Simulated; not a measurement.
Gas-phase electronic energies from the program, PBE0-D4/def2-TZVP geometries. CBS: MP2 limit from def2 TZ/QZ plus the TZ coupled-cluster correction, frozen cores. Functionals use def2-TZVPP. For Se outer-core shells are correlated without core-valence functions, which leaves a few kJ/mol of doubt a bond. Scalar relativity is left out up to krypton. One conformer a species, not always the lowest.

Consider the formal exchange of groups at a C–B bond: `C=CB[SiH2][SiH3]` + `NC[SeH]` → `C=CC(N)[SeH]` + `B[SiH2][SiH3]`.

`C=CB[SiH2][SiH3]`:

Z-matrix (Å, degrees):
```
Si
Si 1 2.350
B 1 2.002 2 105.5
H 1 1.490 2 107.4 3 122.2
H 1 1.493 2 106.9 3 -121.6
H 2 1.489 1 110.1 3 60.6
H 2 1.489 1 111.1 3 -179.3
H 2 1.488 1 110.5 3 -58.9
C 3 1.535 1 123.4 2 -89.1
H 3 1.200 1 119.1 2 86.5
C 9 1.340 3 120.6 1 176.7
H 9 1.089 3 121.9 1 -3.8
H 11 1.086 9 120.6 3 -0.4
H 11 1.087 9 122.8 3 179.5
```

`NC[SeH]`:

```xyz
8

N    -0.142    0.898    0.749
C     0.484   -0.128   -0.043
Se   -0.232   -0.195   -1.866
H     0.310    0.978    1.653
H    -1.122    0.698    0.902
H     0.414   -1.151    0.343
H     1.541    0.110   -0.169
H    -1.252   -1.209   -1.567
```

`C=CC(N)[SeH]`:

```xyz
12

C    -0.253    0.123   -1.972
C    -0.551   -0.067   -0.695
C     0.453   -0.077    0.401
N     0.073    0.851    1.439
Se    0.613   -1.882    1.191
H     0.771    0.273   -2.298
H    -1.019    0.123   -2.739
H    -1.582   -0.209   -0.378
H     1.456    0.076   -0.021
H     0.032    1.794    1.068
H     0.731    0.827    2.207
H    -0.724   -1.833    1.798
```

`B[SiH2][SiH3]`:

Z-matrix (Å, degrees):
```
Si
Si 1 2.356
B 1 1.988 2 102.8
H 1 1.490 2 107.3 3 -121.5
H 1 1.490 2 107.3 3 121.4
H 2 1.488 1 110.0 3 -178.7
H 2 1.487 1 110.4 3 61.4
H 2 1.487 1 110.5 3 -58.7
H 3 1.195 1 120.8 2 87.2
H 3 1.195 1 120.9 2 -87.0
```

Problem. Is it downhill or uphill in electronic energy at CCSD(T)/CBS, and by how much? (An estimate is asked.)

Solution. The calculation gave: Uphill: ΔE = +0.45 eV.

Problem. What do these levels give: ωB97X-V, ωB97M-V, B2PLYP, PBE0, CCSD/def2-TZVPP, SCS-MP2/def2-QZVPP? (An estimate is asked.)

Solution. Computed: ωB97X-V 0.46, ωB97M-V 0.48, B2PLYP 0.51, PBE0 0.52, CCSD/def2-TZVPP 0.45, SCS-MP2/def2-QZVPP 0.44 eV.

Largest T1 diagnostic among the species: 0.014.

In def2-TZVPP, CCSD(T) changes the Hartree–Fock value by −0.07 eV (the triples alone add −0.00 eV) and MP2 changes it by −0.09 eV. The D4 term adds −0.05 eV with B3LYP and −0.02 eV with PBE0; it sums over pairs of atoms, weighted by their polarisabilities, and B3LYP, whose exchange is more repulsive, gets the larger term.

B3LYP here is the variant with VWN-RPA as its local correlation; programs differ in this.

Wall times of runs on species here (8 to 14 atoms): PBE0-D4/def2-TZVPP single point (4 runs), 1.4 to 4.4 s each on 2 to 4 threads; wB97X-V/def2-TZVPP single point (4 runs), 3.4 to 12 s each on 2 to 4 threads; wB97M-V/def2-TZVPP single point (4 runs), 5 to 17 s each on 2 to 4 threads; MP2/def2-QZVPP single point (4 runs), 18 to 47 s each on 2 to 4 threads; CCSD(T)/def2-TZVPP single point (4 runs), 53 s to 16 min each on 2 to 4 threads; PBE0-D4/def2-TZVP vibrational analysis (2 runs), 1.9 to 2 min each on 2 threads. They ran on AMD EPYC 9B45 or Arm Neoverse V1. The hosts were shared, and the program was a development build.
